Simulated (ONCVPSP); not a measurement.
## palladium (Pd): ONCV pseudisation with LDA (Perdew-Zunger), scalar-relativistic reference atom.

ONCVPSP 4.0.1 was run on this input:

```
# ATOM AND REFERENCE CONFIGURATION
# atsym  z   nc   nv     iexc    psfile
  Pd 46.00    6    3        3      upf
#
#   n    l    f
    1    0    2.00
    2    0    2.00
    2    1    6.00
    3    0    2.00
    3    1    6.00
    3    2   10.00
    4    0    2.00
    4    1    6.00
    4    2   10.00
#
# PSEUDOPOTENTIAL AND OPTIMIZATION
# lmax
    2
#
#   l,   rc,      ep,       ncon, nbas, qcut
    0    1.50    0.00    3    8    8.40
    1    1.75    0.00    4    8    6.60
    2    2.10    0.00    4    8    7.20
#
# LOCAL POTENTIAL
# lloc, lpopt,  rc(5),   dvloc0
    4    5    1.20    0.00
#
# VANDERBILT-KLEINMAN-BYLANDER PROJECTORs
# l, nproj, debl
    0    2    1.00
    1    3    3.70
    2    1    0.50
#
# MODEL CORE CHARGE
# icmod, fcfact, rcfact
    1    0.30    0.00
#
# LOG DERIVATIVE ANALYSIS
# epsh1, epsh2, depsh
   -5.00    5.00    0.04
#
# OUTPUT GRID
# rlmax, drl
    6.00    0.01
#
# TEST CONFIGURATIONS
# ncnf
    4
# nvcnf
#   n    l    f
    3
    4    0    2.00
    4    1    6.00
    4    2    9.00
#
    3
    4    0    2.00
    4    1    6.00
    4    2    8.00
#
    3
    4    0    2.00
    4    1    6.00
    4    2    7.00
#
    4
    4    0    2.00
    4    1    6.00
    4    2    8.00
    5    0    1.00
#
```

Command:

```bash
oncvpsp.x < Pd.dat > Pd.out
```

Resulting log (shortened: citation, most of the input echo, consistency checks and plot data are left out):

```
ONCVPSP  (Optimized Norm-Conservinng Vanderbilt PSeudopotential)
scalar-relativistic version 4.0.1

#   n    l    f        energy (Ha)
    1    0    2.00    -8.8697424E+02
    2    0    2.00    -1.2953217E+02
    2    1    6.00    -1.1621125E+02
    3    0    2.00    -2.3335015E+01
    3    1    6.00    -1.8956366E+01
    3    2   10.00    -1.1978971E+01
    4    0    2.00    -3.1398089E+00
    4    1    6.00    -1.8875712E+00
    4    2   10.00    -1.5845960E-01

Reference configufation results
  iterations    33
  all-electron total energy (Ha)   -5.04113106D+03

Begin loop to  construct optimized pseudo wave functions
and semi-local pseudopoentials for all angular momenta

WARNING wellstate: negative energy specified for n= 5 l=  0
WARNING scattering state with energy  0.25000000
WARNING will be used for the first projector

   Wellstate for l =  0  n =  6
     eigenvalue =   0.2500
     asymptotic potential =   0.7500
     half-point radius =  8.3707

Calculating optimized projector #   1

 for l=   0

    Fraction of norm inside rc  0.941237
    Optimizing pswf for qcut=   8.40 a_B^-1,  ecut=  35.31 Ha
    Residual kinetic energy error=  1.29D-06 Ha

    Energy error per electron        Cutoff
         Ha          eV             Ha
         0.01000     0.27211       18.52
         0.00100     0.02721       24.34
         0.00010     0.00272       28.47
         0.00001     0.00027       32.12

Calculating optimized projector #   2

 for l=   0

    Fraction of norm inside rc  0.024616
    Optimizing pswf for qcut=   8.40 a_B^-1,  ecut=  35.31 Ha
    Residual kinetic energy error=  4.64D-07 Ha

    Energy error per electron        Cutoff
         Ha          eV             Ha
         0.01000     0.27211        6.01
         0.00100     0.02721       19.79
         0.00010     0.00272       25.86
         0.00001     0.00027       30.21

   Wellstate for l =  1  n =  6
     eigenvalue =   1.8124
     asymptotic potential =   2.3124
     half-point radius =  3.4471

   Wellstate for l =  1  n =  8
     eigenvalue =   5.5124
     asymptotic potential =   6.0124
     half-point radius =  3.6530

Calculating optimized projector #   1

 for l=   1

    Fraction of norm inside rc  0.950752
    Optimizing pswf for qcut=   6.60 a_B^-1,  ecut=  21.77 Ha
    Residual kinetic energy error=  1.97D-05 Ha

    Energy error per electron        Cutoff
         Ha          eV             Ha
         0.01000     0.27211       13.68
         0.00100     0.02721       17.09
         0.00010     0.00272       19.83
         0.00001     0.00027       26.31

Calculating optimized projector #   2

 for l=   1

    Fraction of norm inside rc  0.134019
    Optimizing pswf for qcut=   6.60 a_B^-1,  ecut=  21.77 Ha
    Residual kinetic energy error=  9.61D-06 Ha

    Energy error per electron        Cutoff
         Ha          eV             Ha
         0.01000     0.27211       12.64
         0.00100     0.02721       16.24
         0.00010     0.00272       19.09
         0.00001     0.00027       22.72

Calculating optimized projector #   3

 for l=   1

    Fraction of norm inside rc  0.085164
    Optimizing pswf for qcut=   6.60 a_B^-1,  ecut=  21.77 Ha
    Residual kinetic energy error=  8.46D-05 Ha

    Energy error per electron        Cutoff
         Ha          eV             Ha
         0.01000     0.27211       13.90
         0.00100     0.02721       18.01
         0.00010     0.00272       21.95
         0.00001     0.00027       46.73

Calculating optimized projector #   1

 for l=   2

    Fraction of norm inside rc  0.793724
    Optimizing pswf for qcut=   7.21 a_B^-1,  ecut=  25.96 Ha
    Residual kinetic energy error=  3.14D-06 Ha

    Energy error per electron        Cutoff
         Ha          eV             Ha
         0.01000     0.27211       15.99
         0.00100     0.02721       19.63
         0.00010     0.00272       22.33
         0.00001     0.00027       24.84

Construct Vanderbilt / Kleinmman-Bylander projectors

B matrix Hermiticity error, ll=   0
   1   2   -2.8397E-04

  Orthonormal projector coefficients  1.1900E+01  1.7740E+00

B matrix Hermiticity error, ll=   1
   1   2   -4.8819E-04
   1   3   -7.4489E-04
   2   3   -2.4417E-04

  Orthonormal projector coefficients  7.8419E+00  1.9281E+00  2.5080E-01

Model core correction analysis
  based on d2Exc/dn_idn_j

d2excae - all-electron derivatives

   -3.093208D-02   -2.798164D-02   -1.640819D-02
   -2.798159D-02   -2.632219D-02   -1.694519D-02
   -1.640796D-02   -1.694505D-02   -1.435624D-02

d2excps - pseudofunction derivatives with no core correction

   -4.159665D-02   -3.489728D-02   -1.705047D-02
   -3.489817D-02   -3.161366D-02   -1.806468D-02
   -1.705101D-02   -1.806462D-02   -1.570527D-02

rms 2nd derivative error    5.191343E-03

Polynomial model core charge

d2excps - pseudofunction derivatives with core correction

   -2.900531D-02   -2.697929D-02   -1.541183D-02
   -2.697955D-02   -2.612945D-02   -1.680118D-02
   -1.541218D-02   -1.680103D-02   -1.533930D-02

rms 2nd derivative error    9.860485E-04

Pseudoatom total energy -127.358192

Diagnostic tests using Vanderbilt-Kleinman-Bylander pseudopotentials
  1 or more projectors used as specified by nproj input data

   l    rcore       rmatch      e in        delta e   norm test  slope test

   0   1.5052756   1.5509790  -3.1398089   0.0000138   1.0002110   1.0002029
   0   1.5052756   1.5509790   0.2500000   0.0000556   1.0003131   1.0003131

   1   1.7585856   1.8119801  -1.8875712   0.0000030   1.0001771   1.0001750
   1   1.7585856   1.8119801   1.8124288   0.0000434   1.0002250   1.0002250
   1   1.7585856   1.8119801   5.5124288   0.0000263   1.0004594   1.0004594

   2   2.1042771   2.1681676  -0.1584596  -0.0000010   0.9999985   1.0000037

 Testing for bound ghosts
   n   l    E NL Schr. Eq   E Basis Diag.   E Cutoff

   1   0       -3.139795       -3.139805    116.65

   2   1       -1.887568       -1.887567    128.42

   3   2       -0.158461       -0.157610     58.39

 Testing for highly-localized positive-energy ghosts
       l    <radius>/rc     E Basis Diag.   E Cutoff

       0        0.900926       10.043765    116.65  WARNING - GHOST(+)

       2        0.305436       27.047228     58.39  WARNING - GHOST(+)

Test configuration 0

   n   l     f        eae           eps        diff
   1   0  2.0000 -886.97424273
   2   0  2.0000 -129.53216854
   2   1  6.0000 -116.21125464
   3   0  2.0000  -23.33501540
   3   1  6.0000  -18.95636557
   3   2 10.0000  -11.97897116
   4   0  2.0000   -3.13980894   -3.13979519    1.38D-05
   4   1  6.0000   -1.88757120   -1.88756817    3.04D-06
   4   2 10.0000   -0.15845960   -0.15846056   -9.54D-07

    Total energies and differences
      AE_ref= -5.04113106D+03  AE_tst= -5.04113106D+03  dif=  0.00D+00
      PS_ref= -1.27358192D+02  PS_tst= -1.27358192D+02  dif= -4.09D-12
      PSP excitation error=  4.09D-12

Test configuration 1

   n   l     f        eae           eps        diff
   1   0  2.0000 -887.39141086
   2   0  2.0000 -129.95146750
   2   1  6.0000 -116.63032753
   3   0  2.0000  -23.75467243
   3   1  6.0000  -19.37601906
   3   2 10.0000  -12.39871679
   4   0  2.0000   -3.55688299   -3.55709174   -2.09D-04
   4   1  6.0000   -2.30167213   -2.30211445   -4.42D-04
   4   2  9.0000   -0.54709911   -0.54726802   -1.69D-04

    Total energies and differences
      AE_ref= -5.04113106D+03  AE_tst= -5.04078603D+03  dif=  3.45D-01
      PS_ref= -1.27358192D+02  PS_tst= -1.27013065D+02  dif=  3.45D-01
      PSP excitation error= -9.23D-05

Test configuration 2

   n   l     f        eae           eps        diff
   1   0  2.0000 -887.90761166
   2   0  2.0000 -130.47182032
   2   1  6.0000 -117.15034502
   3   0  2.0000  -24.27259586
   3   1  6.0000  -19.89393831
   3   2 10.0000  -12.91715561
   4   0  2.0000   -4.06253756   -4.06284259   -3.05D-04
   4   1  6.0000   -2.80129164   -2.80219572   -9.04D-04
   4   2  8.0000   -1.01339080   -1.01308367    3.07D-04

    Total energies and differences
      AE_ref= -5.04113106D+03  AE_tst= -5.04001132D+03  dif=  1.12D+00
      PS_ref= -1.27358192D+02  PS_tst= -1.26238266D+02  dif=  1.12D+00
      PSP excitation error= -1.82D-04

Test configuration 3

psatom: WARNING lschvkbb convergence error n,l,iter=   3   2   3
ea(ii),et,emin,emax -1.584606E-01 -1.743066E-01 -1.743066E-01 -1.743066E-01
run_config: WARNING for fully non-local PS atom, stg. 1
 WARNING no output for configuration 4

Test configuration 4

   n   l     f        eae           eps        diff
   1   0  2.0000 -887.55357899
   2   0  2.0000 -130.12282683
   2   1  6.0000 -116.80103024
   3   0  2.0000  -23.92263401
   3   1  6.0000  -19.54399525
   3   2 10.0000  -12.56758876
   4   0  2.0000   -3.71145074   -3.70960718    1.84D-03
   4   1  6.0000   -2.45006562   -2.44967830    3.87D-04
   4   2  8.0000   -0.66864139   -0.66796580    6.76D-04
   5   0  1.0000   -0.47145556   -0.47183833   -3.83D-04

    Total energies and differences
      AE_ref= -5.04113106D+03  AE_tst= -5.04062406D+03  dif=  5.07D-01
      PS_ref= -1.27358192D+02  PS_tst= -1.26851568D+02  dif=  5.07D-01
      PSP excitation error=  3.81D-04
```

The run took about 2.9 s on one core of a shared server CPU.
